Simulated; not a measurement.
Reactions of C2H3Cl3 (`ClCC(Cl)Cl`).

Calculated with an electronic-structure code (gas phase, PBE0-D4/def2-TZVP geometries, no zero-point term in ΔE). CBS: MP2 limit from def2 TZ/QZ plus the TZ coupled-cluster correction, frozen cores. This one scheme is used for every species. DFT in def2-TZVPP. For Ge outer-core shells are correlated without core-valence functions, which leaves a few kJ/mol of doubt a bond. Scalar relativity is left out up to krypton. One conformer a species, not always the lowest. Close contacts that the SMILES don't draw, and that count in the energies: Cl···Al 2.53 Å in `[AlH2][CH2]C(Cl)Cl`.

```csv
reaction,ωB97X-V (kJ/mol),CCSD/CBS(def2) (kJ/mol),r2SCAN-D4 (kJ/mol)
`ClCC(Cl)Cl` + `O[BH][GeH3]` → `O[B]([GeH3])CCl` + `ClCCl`,-35,-35,-38
`ClCC(Cl)Cl` + `[CH3][AlH2]` → `[AlH2][CH2]C(Cl)Cl` + `CCl`,-18,-14,-25
`ClCC(Cl)Cl` + `CC` → `CCC(Cl)CCl` + HCl,-46,-50,-43
`ClCC(Cl)Cl` + CH₄ → `CCC(Cl)Cl` + HCl,-23,-26,-21
```

Problem. Give the CCSD(T)/CBS values in the same order. (Best estimate.)

Solution. The program gave: -34, -17, -49, -25 kJ/mol.

Largest T1 diagnostic: 0.013, for `O[BH][GeH3]`.

Wall-clock times of runs on species here: PBE0-D4/def2-TZVP vibrational analysis (9 runs), 1.5 s to 2.7 min each. They ran on 2 to 4 threads of various Arm Neoverse and Intel Xeon processors (where recorded). Some shared hosts; development build.
